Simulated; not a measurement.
Values are calculated unless marked as measured or tabulated.
Pr2+, configuration [Kr] 4d10 4f3 5s1.75 5p6 6p0.25 (fractional occupations, a model configuration).

Code: a radial shooting solver on a logarithmic mesh with Libxc functionals. Model: Dirac Kohn-Sham, BLYP, spin-unpolarised, spherical densities, finite nucleus; open shells fill j = l - 1/2 first; Fermi nuclear charge, rms radius 4.8919 fm.

Energy parts (eV):
total: -251485.91
kinetic: 270482.95
electron-nucleus: -612814.05
Hartree: 96752.07
exchange-correlation: -5906.89

Orbitals (lengths in bohr, moments of r in powers of bohr; <r^-3> diverges for s and p1/2; r(90%) holds 90 % of the orbital's charge):
| orbital | occ. | eigenvalue (eV) | r(90%) | <r^-3> |
|---|---|---|---|---|
| 1s1/2 | 2 | -41794.19 | 0.0435 | - |
| 2s1/2 | 2 | -6732.721 | 0.159 | - |
| 2p1/2 | 2 | -6364.705 | 0.142 | - |
| 2p3/2 | 4 | -5882.264 | 0.150 | 7513 |
| 3s1/2 | 2 | -1463.140 | 0.400 | - |
| 3p1/2 | 2 | -1306.502 | 0.393 | - |
| 3p3/2 | 4 | -1210.939 | 0.410 | 1530 |
| 3d3/2 | 4 | -937.3580 | 0.384 | 252.0 |
| 3d5/2 | 6 | -916.7560 | 0.389 | 228.4 |
| 4s1/2 | 2 | -301.8874 | 0.895 | - |
| 4p1/2 | 2 | -243.2857 | 0.932 | - |
| 4p3/2 | 4 | -222.7020 | 0.973 | 330.3 |
| 4d3/2 | 4 | -126.4702 | 1.09 | 45.11 |
| 4d5/2 | 6 | -122.8621 | 1.10 | 40.43 |
| 5s1/2 | 1.75 | -52.9762 | 2.16 | - |
| 5p1/2 | 2 | -37.2502 | 2.46 | - |
| 5p3/2 | 4 | -34.3763 | 2.59 | 45.70 |
| 4f5/2 | 3 | -15.3783 | 1.98 | 4.452 |
| 4f7/2 | 0 | -15.0270 | 2.01 | 4.309 |
| 6p1/2 | 0.25 | -10.6119 | 6.21 | - |
| 6p3/2 | 0 | -10.1824 | 6.43 | 6.982 |

The highest occupied level is 6p1/2 at -10.612 eV. The configuration is held as typed, so some empty levels lie below it. The density falls to 0.001 e/bohr^3 at r = 3.82 bohr. Summed over all electrons, <r^2> = 46.91 bohr^2, which gives a Langevin (diamagnetic) susceptibility term of -37.2 x 10^-6 cm^3/mol. The electron density at the nucleus is 4.17e+05 e/bohr^3.

Run time: the calculation behind this took 0.23 s on one thread (processor not recorded).
